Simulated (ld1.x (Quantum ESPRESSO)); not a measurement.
# Pu: variants of one RRKJ potential

Base potential:

* Element: Pu
* Generator: ld1.x (Quantum ESPRESSO) 7.5
* Type: norm-conserving RRKJ (Kleinman–Bylander form)
* Functional: LDA (PZ)
* Relativity: fully relativistic
* Frozen core: [Xe] 4f14 5d10
* Valence charge: 16
* Reference configuration: 5f6 6s2 6p6 6d0 7s0.5 7p0 (charge +1.5)
* Partial waves: 6s (bound): rc 2.15 bohr; 6p (bound): rc 2.60 bohr; 5f (bound): rc 1.25 bohr; 6d (bound, empty): rc 2.25 bohr
* Local potential: the d channel
* Core correction: none
* rho0: 0.01

Open shells are filled in proportion to 2j + 1 (rel_dist='average').

Occupied shells without a wave of their own: 7s. They enter only through the test configuration that unscreens the potential.

All-electron outer shells of the reference configuration (LDA (PZ), scalar-relativistic, ld1.x):

```tsv
shell	level (eV)	outermost node (bohr)	outermost maximum (bohr)
5p	-232.62	0.39	0.67
5d	-115.66	0.41	0.76
6s	-59.04	0.75	1.29
6p	-32.30	0.85	1.56
7s	-11.99	1.68	3.22
5f	-11.80	0.42	0.99
6d	-10.16	1.03	2.33
7p	-7.47	2.13	4.24
```

Cutoffs, loose and tight: the cutoffs (Ry, on a coarse ladder) from which the occupation-weighted sum of valence levels, in a spherical-Bessel basis at the reference potential, stays within 10 and 1 mRy of its value at 400 Ry. They do not see the model core or the augmentation charge, which bear on the density cutoff. Test errors are all-electron minus pseudo excitation energies from the reference, over the configurations 5f6 6s2 6p6 6d0 7s2 7p0; 5f6 6s2 6p6 6d0 7s1 7p0; 5f6 6s2 6p6 6d0 7s0 7p0; 5f7 6s2 6p6 6d0 7s0 7p0; 5f6 6s2 6p6 6d0.5 7s1.5 7p0; 5f5 6s2 6p6 6d1 7s1 7p0; 5f5 6s2 6p6 6d0 7s2 7p0. A dash means not determined; rows that change the core or the reference have their own tests.

Cutoffs are not given where the Bessel-basis levels miss the radial ones by over 6 mRy, ghosts where they miss by over 20 mRy; a channel whose overlap is not positive is not tested.

```csv
change,outcome,"cutoff, loose","cutoff, tight",bound ghosts,largest test error (meV)
base,"generated, misses its reference levels by 0.50 eV",–,–,not determined,+990
wave 6d (bound): rc 2.25 bohr becomes 6d (bound): rc 1.44 bohr,failed: run_pseudo: Errors in PS-KS equation,–,–,–,–
wave 6d (bound): rc 2.25 bohr becomes 6d (bound): rc 1.78 bohr,failed: run_pseudo: Errors in PS-KS equation,–,–,–,–
wave 6d (bound): rc 2.25 bohr becomes 6d (bound): rc 2.14 bohr,"generated, misses its reference levels by 0.67 eV",–,–,not determined,+1317
wave 6d (bound): rc 2.25 bohr becomes 6d (bound): rc 2.64 bohr,"generated, misses its reference levels by 0.87 eV",–,–,not determined,+1699
wave 6d (bound): rc 2.25 bohr becomes 6d (bound): rc 2.96 bohr,"generated, misses its reference levels by 1.25 eV",–,–,none,+2396
wave 6d (bound): rc 2.25 bohr becomes 6d (bound): rc 3.28 bohr,"generated, misses its reference levels by 1.39 eV",110 Ry,120 Ry,none,+2650
```

(1) What comes out with this change to the base: wave 6d (bound): rc 2.25 bohr becomes 6d (bound): rc 2.34 bohr?

## Answers

(1) outcome: failed: compute_chi: n is too large. Cause: near the origin the numerical χ = (ε − T − V_loc)φ did not join its small-r series within 0.05 bohr.

Reading the sweep of the d radius (base included, trends over the rows without a ghost): The generation fails at 1.44, 1.78, 2.34 bohr.

Cost: 8 timed runs behind this (3 unconverged or failed) lasted 0.31 to 5.4 s of wall time each (median 3.7 s), on one thread (processor not recorded).
